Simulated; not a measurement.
Species: neutral curium. Configuration: [Rn] 5f(up 4, down 3) 6d(up 0.5, down 0.5) 7s2 (fractional occupations, a model configuration). Calculated with a radial shooting solver on a logarithmic mesh with Libxc functionals: scalar-relativistic Kohn-Sham, SCAN, spin-polarised, spherical densities, finite nucleus; meta-GGA in the generalised Kohn-Sham scheme; Fermi nuclear charge, rms radius 5.8153 fm.

Normalised radial functions P(r) = r R(r), r in bohr:

```
   r/bohr * 6p down, o 7s down, + 6d up (the largest magnitude, 0.905, reaches the edge; | marks zero, & curves that meet)
 0.001888                             &o
 0.002216                             &o
   0.0026                             &o
 0.003051                             &o
 0.003581                             +&
 0.004202                             +&
 0.004931                             +&
 0.005787                             +&
 0.006736                             +&
 0.007905                             +o*
 0.009277                             +o*
  0.01089                             +o *
  0.01278                             &  *
  0.01499                             &   *
  0.01759                            o+   *
  0.02065                            o|+   *
  0.02423                           o |+   *
  0.02843                           o |+   *
  0.03337                           o |+   *
  0.03916                           o | + *
  0.04595                            o| +*
  0.05392                            o|* +
  0.06328                           * o  +
  0.07426                         *   | o +
  0.08714                       *     | o +
   0.1023                      *      |  &
     0.12                       *     | &
   0.1408                          *  +o
   0.1653                           +o|*
   0.1939                          &  |     *
   0.2276                        +o   |        *
   0.2671                        + o  |        *
   0.3134                         +  o|     *
   0.3678                            +* o
   0.4316                     *       | +  o
   0.5065                *            |    o+
   0.5944               *             |   o   +
   0.6975                    *        o      +
   0.8186                         o   *    +
   0.9606                     o       |+         *
    1.118                    o   +    |                   *
    1.312                   +   o     |                         *
     1.54               +           o |                          *
    1.807            +                |    o                  *
    2.121           +                 |         o        *
    2.489           +                 |             *o
    2.921             +               |        *       o
    3.427               +             |    *           o
    4.022                 +           | *             o
     4.72                    +        |*           o
    5.539                      +      *        o
      6.5                        +    *     o
    7.628                          +  *  o
    8.951                           + * o
     10.5                            +*o
    12.33                             &
```

6p down: eigenvalue -25.981 eV, 4 radial nodes at r = 0.0562, 0.159, 0.365, 0.817 bohr, <r> = 1.70 bohr, 90 % of the charge inside 2.46 bohr. 7s down: eigenvalue -4.669 eV, 6 radial nodes at r = 0.0142, 0.0590, 0.152, 0.331, 0.698, 1.61 bohr, <r> = 3.79 bohr, 90 % of the charge inside 5.59 bohr. 6d up: eigenvalue -2.112 eV, 3 radial nodes at r = 0.146, 0.386, 0.977 bohr, <r> = 3.09 bohr, 90 % of the charge inside 4.98 bohr.

The run behind this took 0.43 s (wall time) on one thread (processor not recorded).
